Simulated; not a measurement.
Computed with an electronic-structure code on PBE0-D4/def2-TZVP structures; ΔE is electronic, products minus reactants. CCSD(T)/CBS adds triple-zeta CCSD(T) − MP2 to the extrapolated MP2 energy (def2 sets, frozen cores). DFT in def2-TZVPP. B3LYP here is the variant with VWN-RPA as its local correlation; programs differ in this. For Ga outer-core shells are correlated without core-valence functions, which leaves a few kJ/mol of doubt a bond. Scalar relativity is left out up to krypton. One conformer a species, not always the lowest.

Consider the redistribution: `N[CH2][GaH][SiH3]` + `N[SiH2]CS[SiH3]` → `[SiH3][S][GaH][SiH3]` + `NCC[SiH2]N`.

**Question.** Is it downhill or uphill in electronic energy at CCSD(T)/CBS, and by how much? (Best estimate.)

**Answer.** The calculation gave: Downhill: ΔE = -145.8 kJ/mol.

**Question.** What do these levels give: PBE-D4, B3LYP-D4, B2PLYP, r2SCAN, HF/def2-TZVPP, MP2/def2-TZVPP, SCS-MP2/def2-TZVPP, CCSD(T)/def2-TZVPP, HF/def2-QZVPP, SCS-MP2/def2-QZVPP, MP2/CBS(def2), CCSD/CBS(def2)? (An estimate is asked.)

**Answer.** Computed: PBE-D4 -140.6, B3LYP-D4 -142.9, B2PLYP -147.3, r2SCAN -148.9, HF/def2-TZVPP -160.2, MP2/def2-TZVPP -147.9, SCS-MP2/def2-TZVPP -147.3, CCSD(T)/def2-TZVPP -147.0, HF/def2-QZVPP -159.7, SCS-MP2/def2-QZVPP -146.6, MP2/CBS(def2) -146.7, CCSD/CBS(def2) -146.9 kJ/mol.

Largest T1 diagnostic among the species: 0.013.

From PBE to PBE0 (25 % exact exchange), in def2-TZVPP and without D4, ΔE moves by −5.2 kJ/mol. In def2-TZVPP, CCSD(T) changes the Hartree–Fock value by +13.2 kJ/mol (the triples alone add +1.1 kJ/mol) and MP2 changes it by +12.3 kJ/mol. The D4 term adds +3.0 kJ/mol with B3LYP and +1.6 kJ/mol with PBE0; it sums over pairs of atoms, weighted by their polarisabilities, and B3LYP, whose exchange is more repulsive, gets the larger term.

Wall-clock times of runs on species here (11 to 15 atoms): PBE-D4/def2-TZVPP single point (4 runs), 2.3 to 3.4 s each on 2 to 4 threads, plus one NVIDIA H100 GPU for one of the runs; CCSD(T)/def2-TZVPP single point (4 runs), 3.8 s to 18 min each on 2 to 4 threads, plus one NVIDIA H100 GPU for one of the runs. They ran on various AMD EPYC and Arm Neoverse processors. The hosts and some GPUs were shared, and the program was a development build.
